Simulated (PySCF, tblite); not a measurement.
Isomers of C5H10FO (doublet state), one GFN2-xTB conformer each. Single-point energies are computed at B3LYP/pcH-1 (PySCF, gas phase, no added dispersion term), electronic only. GFN2-xTB treats the open shell by occupation alone, and not every SCF solution was tested for stability.

Question: Rank them by B3LYP/pcH-1 energy, lowest first (kJ/mol).
A. `[CH2:1][CH2:2][CH2:3][C@@H:4]([OH:5])[CH2:6][F:7]` (doublet state) with H–C1–C2–C3 -158° and 29°, C1–C2–C3–C4 -176°, C2–C3–C4–O5 63°, C3–C4–O5–H 174°, C3–C4–C6–F7 174°
B. `[CH3:1][CH2:2][CH2:3][C:4]([OH:5])[CH2:6][F:7]` (doublet state) with C1–C2–C3–C4 180°, C2–C3–C4–O5 78°, C3–C4–O5–H 8°, C3–C4–C6–F7 65°
C. `[CH3:1][C@H:2]([OH:3])[CH:4][CH2:5][CH2:6][F:7]` (doublet state) with C1–C2–O3–H -178°, C1–C2–C4–C5 -141°, C2–C4–C5–C6 -93°, C4–C5–C6–F7 64°

Answer: B (0.0), C (20.3), A (40.3).

Neighbours under 21 kJ/mol apart (CCC[C](O)CF and C[C@H](O)[CH]CCF; C[C@H](O)[CH]CCF and [CH2]CC[C@@H](O)CF) can change places with a better method, another conformer or zero-point energy. GFN2-xTB itself gives, in the same order: 0.0, 38.6, 65.2. Both levels put the same isomer lowest; measured from each level's own lowest isomer, the values differ by up to 24.9 kJ/mol ([CH2]CC[C@@H](O)CF: 65.2 against 40.3).

Q: What happens when harmonic zero-point energies from GFN2-xTB frequencies are added?

A: 
```
            SMILES  ZPE (kJ/mol)  electronic (kJ/mol)  with ZPE (kJ/mol)
       CCC[C](O)CF         370.0                  0.0                0.0
  C[C@H](O)[CH]CCF         367.6                 20.3               18.0
[CH2]CC[C@@H](O)CF         363.8                 40.3               34.1
```

The zero-point energies span 6.2 kJ/mol. The order is unchanged.

Wall-clock times with 17 atoms in the input: PySCF (3 runs), 59 s to 2.2 min each. They ran on one thread of AMD EPYC or Arm Neoverse V1. Each time covers all that its run computed. The hosts were shared, so the times are rough.
